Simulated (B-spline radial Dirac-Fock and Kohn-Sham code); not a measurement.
# Diagram lines of Es⁴⁸⁺

System: einsteinium as Es⁴⁸⁺, configuration [Kr] 4d10 4f5.

These are calculated numbers from a B-spline atomic structure program; the model is Dirac-Fock ΔSCF + Breit + QED. A line energy is the difference of two single-hole energies; the list is a selection of electric-dipole transitions between resolved j subshells. Correlation energy is missing from these numbers.

```csv
line,energy (eV),wavelength (Å)
Kβ2',137342.0,0.090274
Kβ2'',136942.1,0.090538
Kβ1,133192.6,0.093086
Kβ3,131877.7,0.094015
Kα1,118022.8,0.10505
Kα2,112539.0,0.11017
Lγ3,25728.7,0.48189
Lγ2,25328.8,0.48950
Lγ1,25103.3,0.49390
Lγ5,24210.3,0.51211
Lβ3,21579.3,0.57455
Lβ1,21289.0,0.58239
Lβ4,20264.4,0.61183
Lβ2,19694.7,0.62953
Lβ15,19619.5,0.63194
Lη,18921.7,0.65525
Lβ6,18726.5,0.66208
Lα1,16057.4,0.77213
Lα2,15805.2,0.78445
Lℓ,13437.9,0.92265
Mγ,4524.9,2.7400
Mζ1,3261.8,3.8011
Mζ2,3114.2,3.9813
```
